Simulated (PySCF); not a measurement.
C2H9AlOSi, charge -1, doublet, at a GFN2-xTB geometry (such geometries of metal compounds can be far from the true shape) (a state made from the parent by changing its charge; the spin is typed, not shown lowest) (in this run its highest filled SCF level lies above zero, so its values depend strongly on the basis, on diffuse functions most of all). Base run: DF-BLYP/pcseg-1 run with PySCF.

Input for PySCF:
```python
from pyscf import gto, scf, dft

mol = gto.M(
    atom='''
Al   -0.348811    1.109574    0.025886
C     1.575079    1.935325    0.018947
H     2.313334    1.445103    0.669354
H     1.540882    2.984745    0.342838
H     2.023364    1.947412   -0.984531
C    -0.912952    1.103268    2.042014
H    -1.891134    0.628752    2.203298
H    -1.015924    2.132324    2.413262
H    -0.221155    0.602930    2.734474
O    -0.225424   -0.596252   -0.522581
Si   -0.031553   -2.121726   -0.908719
H    -0.907941   -3.004335   -0.110693
H     1.354672   -2.596952   -0.734888
H    -0.389186   -2.321813   -2.332683
''',
    basis='pcseg-1',
    charge=-1,
    spin=1,
    verbose=3,
)

mf = dft.UKS(mol)
mf.xc = 'blyp'
mf = mf.density_fit(auxbasis='def2-universal-jkfit')
mf.kernel()
mf.analyze()
```

Each row names what was changed in the base input (with any setting that the change needs).

```tsv
change	ΔE vs base (eV)	<S^2>	SCF cycles
base	0.00	0.751	12
charge = -1; multiplicity = 4	5.31	3.753	19
reference = restricted open-shell	0.01	0.750	12
charge = 1; multiplicity = 2; reference = restricted open-shell	9.60	0.750	22
charge = 0; multiplicity = 3	3.47	2.003	14
charge = 0; multiplicity = 1	1.04	0.000	12
charge = -1; multiplicity = 6	12.09	8.756	39
charge = 1; multiplicity = 2	9.58	0.755	16
charge = -2; multiplicity = 1	4.66	0.000	14
```

Open shells are given as the SCF converged; they aren't shown to be the lowest states, and a large step between rows can be another state.

All states are at the same geometry, so the differences are vertical. Another spin state of an ion may lie lower. Anions depend strongly on diffuse functions, and one that lies above the neutral species isn't bound at this level. A row whose <S^2> is well above S(S+1) is a mixture of spin states.
